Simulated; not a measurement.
Species: Ra30+. Configuration: [Kr] 4d10 4f12.

Calculated with a radial shooting solver on a logarithmic mesh with Libxc functionals: scalar-relativistic Kohn-Sham, BLYP, spin-polarised, spherical densities, finite nucleus; open shells are filled with parallel spins first (spin-orbit coupling, left out, can overturn this in heavy ions); Fermi nuclear charge, rms radius 5.7211 fm.

Energy parts (eV):
total: -667790.40
kinetic: 772667.58
electron-nucleus: -1625848.42
Hartree: 196343.87
exchange-correlation: -10953.43

Orbitals (lengths in bohr, moments of r in powers of bohr):
[
 {"orbital": "1s down", "occ.": "1", "eigenvalue (eV)": "-105053.7", "<r^2>": "0.0002963"},
 {"orbital": "1s up", "occ.": "1", "eigenvalue (eV)": "-105053.7", "<r^2>": "0.0002963"},
 {"orbital": "2s up", "occ.": "1", "eigenvalue (eV)": "-20050.55", "<r^2>": "0.004450"},
 {"orbital": "2s down", "occ.": "1", "eigenvalue (eV)": "-20050.46", "<r^2>": "0.004450"},
 {"orbital": "2p up", "occ.": "3", "eigenvalue (eV)": "-17048.53", "<r^2>": "0.003892"},
 {"orbital": "2p down", "occ.": "3", "eigenvalue (eV)": "-17048.46", "<r^2>": "0.003892"},
 {"orbital": "3s up", "occ.": "1", "eigenvalue (eV)": "-5639.480", "<r^2>": "0.02844"},
 {"orbital": "3s down", "occ.": "1", "eigenvalue (eV)": "-5637.155", "<r^2>": "0.02842"},
 {"orbital": "3p up", "occ.": "3", "eigenvalue (eV)": "-4794.787", "<r^2>": "0.02998"},
 {"orbital": "3p down", "occ.": "3", "eigenvalue (eV)": "-4792.365", "<r^2>": "0.02996"},
 {"orbital": "3d up", "occ.": "5", "eigenvalue (eV)": "-4011.836", "<r^2>": "0.02486"},
 {"orbital": "3d down", "occ.": "5", "eigenvalue (eV)": "-4009.966", "<r^2>": "0.02483"},
 {"orbital": "4s up", "occ.": "1", "eigenvalue (eV)": "-2017.595", "<r^2>": "0.1293"},
 {"orbital": "4s down", "occ.": "1", "eigenvalue (eV)": "-2014.071", "<r^2>": "0.1294"},
 {"orbital": "4p up", "occ.": "3", "eigenvalue (eV)": "-1735.136", "<r^2>": "0.1473"},
 {"orbital": "4p down", "occ.": "3", "eigenvalue (eV)": "-1731.821", "<r^2>": "0.1474"},
 {"orbital": "4d up", "occ.": "5", "eigenvalue (eV)": "-1435.483", "<r^2>": "0.1573"},
 {"orbital": "4d down", "occ.": "5", "eigenvalue (eV)": "-1432.218", "<r^2>": "0.1575"},
 {"orbital": "4f up", "occ.": "7", "eigenvalue (eV)": "-1116.215", "<r^2>": "0.1496"},
 {"orbital": "4f down", "occ.": "5", "eigenvalue (eV)": "-1112.574", "<r^2>": "0.1501"}
]

The highest occupied level is 4f down at -1112.6 eV. The spin density at the nucleus is -25.41 e/bohr^3 (1s 0.07, 2s -5.09, 3s -46.52, 4s 26.14). The density falls to 0.001 e/bohr^3 at r = 1.17 bohr. Summed over all electrons, <r^2> = 5.032 bohr^2, which gives a Langevin (diamagnetic) susceptibility term of -3.99 x 10^-6 cm^3/mol. For comparison, the ionisation energy in NIST's Atomic Spectra Database is 1110 eV (theoretical). In exact Kohn-Sham theory the highest level is minus the ionisation energy, but local and semilocal functionals leave it too shallow, through self-interaction and a potential that decays too fast; potentials with the right tail come closer.

Timing: the calculation behind this took 0.23 s (wall time) on one thread (processor not recorded).
